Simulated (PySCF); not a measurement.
F6Mo, charge -1, doublet, geometry from GFN2-xTB (such geometries of metal compounds can be far from the true shape) (the multiplicity is a formal guess) (all electrons, no relativity), with bond 7-1 at 1.6 times its length.

Input for PySCF:
```python
from pyscf import gto, scf, dft

mol = gto.M(
    atom='''
Mo   -0.000000   -0.000000   -0.000000
F     1.140238   -0.481208   -1.451712
F    -1.140238    0.481208    1.451712
F    -1.112596    0.749366   -1.122278
F    -0.930779   -1.655156   -0.182429
F     0.930779    1.655156    0.182429
F     1.780153   -1.198985    1.795644
''',
    basis='3-21g',
    charge=-1,
    spin=1,
    verbose=4,
)

mf = dft.UKS(mol)
mf.xc = 'camb3lyp'
mf.kernel()
mf.analyze()
```

Problem. What does this run give for the total energy, number of basis functions, <S^2>, nuclear repulsion energy, HOMO energy?

Solution. 
```yaml
total_energy: -4554.8375 Eh
number_of_basis_functions: 90
"<S^2>": 0.777
nuclear_repulsion_energy: 817.5918 Eh
HOMO energy: -3.13 eV
```

These values belong to the state on which the SCF converged, which isn't shown to be the lowest.

Problem. Roughly what does it cost on one core?

Solution. around 27 core-seconds (rough).
